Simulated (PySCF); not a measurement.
From one molecule to another.

First species: C5H5ClSi.
SMILES: `C#CC1=C[SiH2][C@H]1Cl`

Second species: hydrogen sulfide, H₂S.
SMILES: `S`

Levels: wB97X-D/def2-SVPD for dipole moment, HOMO energy, LUMO energy, HOMO–LUMO gap, static isotropic polarisability and electronic spatial extent ⟨r²⟩ about the centre of nuclear charge; TDDFT wB97X-D/def2-SVPD for lowest singlet excitation; TDA wB97X-D/def2-SVPD for lowest triplet excitation (Tamm–Dancoff); GFN2-xTB for rotational constant A and rotational constant C. Geometries: GFN2-xTB. All species are isolated and taken at one optimised geometry, non-relativistic unless stated; the electronic structure was computed with PySCF and density fitting.

Values for the first species:

| Quantity | Value |
| --- | --- |
| Dipole moment | 2.19 D |
| HOMO energy | -9.26 eV |
| LUMO energy | 0.16 eV |
| HOMO–LUMO gap | 9.42 eV |
| Lowest singlet excitation | 5.12 eV |
| Lowest triplet excitation (Tamm–Dancoff) | 3.48 eV |
| Static isotropic polarisability | 97.7 au |
| Electronic spatial extent ⟨r²⟩ about the centre of nuclear charge | 1121 bohr² |
| Rotational constant A | 2.323 GHz |
| Rotational constant C | 1.002 GHz |

Q: Estimate the same properties for the second species, and the change in each.

A: 
```json
{"property": "dipole moment", "first": "2.19 D", "second": "1.10 D", "second less first": "-1.09 D"}
{"property": "HOMO energy", "first": "-9.26 eV", "second": "-9.48 eV", "second less first": "-0.22 eV"}
{"property": "LUMO energy", "first": "0.16 eV", "second": "1.73 eV", "second less first": "+1.57 eV"}
{"property": "HOMO–LUMO gap", "first": "9.42 eV", "second": "11.21 eV", "second less first": "+1.79 eV"}
{"property": "lowest singlet excitation", "first": "5.12 eV", "second": "6.30 eV", "second less first": "+1.18 eV"}
{"property": "lowest triplet excitation (Tamm–Dancoff)", "first": "3.48 eV", "second": "5.87 eV", "second less first": "+2.39 eV"}
{"property": "static isotropic polarisability", "first": "97.7 au", "second": "24.0 au", "second less first": "-73.7 au"}
{"property": "electronic spatial extent ⟨r²⟩ about the centre of nuclear charge", "first": "1121 bohr²", "second": "44 bohr²", "second less first": "-1077 bohr²"}
{"property": "rotational constant A", "first": "2.323 GHz", "second": "315.842 GHz", "second less first": "+313.519 GHz"}
{"property": "rotational constant C", "first": "1.002 GHz", "second": "146.584 GHz", "second less first": "+145.582 GHz"}
```

On the first: The polarisability is 14.48 Å³ as a volume (1 au = 0.148185 Å³), or 1.48 au for each of the 66 electrons. S1 lies 4.30 eV below the HOMO–LUMO gap; its leading configuration is HOMO−1→LUMO, weight 0.46, beside HOMO−2→LUMO, weight 0.32.

On the second: The polarisability is 3.55 Å³ as a volume (1 au = 0.148185 Å³), or 1.33 au for each of the 18 electrons. A dipole of 1.10 D is allowed in C2v, and pure rotational transitions are dipole-allowed.

Run times: of two timed runs behind this (TDDFT wB97X-D/def2-SVPD; inputs of 3 to 12 atoms), the shorter took 0.7 s of wall time and the longer 32 s, on one thread of Arm Neoverse V2 (where recorded). Some hosts were shared, so the times are rough.
